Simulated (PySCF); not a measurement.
**Ionisation energy of Cf⁸⁵⁺ by level of theory**

Cf⁸⁵⁺ [Ne] 3s2 3p1 [3p1/2^1, M_J = 1/2] → Cf⁸⁶⁺ [Ne] 3s2, as a difference of total energies. All numbers are calculated (PySCF 2.14, the two-component X2C-1e Hamiltonian, in an even-tempered Gaussian basis (17 s from 37 bohr⁻², ratio 2.4; 15 p from 48 bohr⁻², ratio 2.4; 4 d from 160 bohr⁻², ratio 2.6; 4 f from 230 bohr⁻², ratio 2.6)). Correlated levels: 1s2 frozen; the 50 highest virtual spinors dropped. "Screened" scales the spin-orbit matrix elements by Boettger's factors to mimic the two-electron term; Breit and QED terms are absent.

| method | ionisation energy (eV) |
| --- | --- |
| GHF (spin-free) | 12583.1 |
| GMP2 (spin-free) | 12583.9 |
| GHF (screened spin-orbit) | 13678.3 |
| GMP2 (screened spin-orbit) | 13678.0 |

Breit and QED terms and the two-electron picture change are absent.

The spin-free rows lack the spin-orbit shift.

For comparison: 13660 ± 220 eV (theoretical estimate listed by NIST; NIST Atomic Spectra Database, ionization energies).
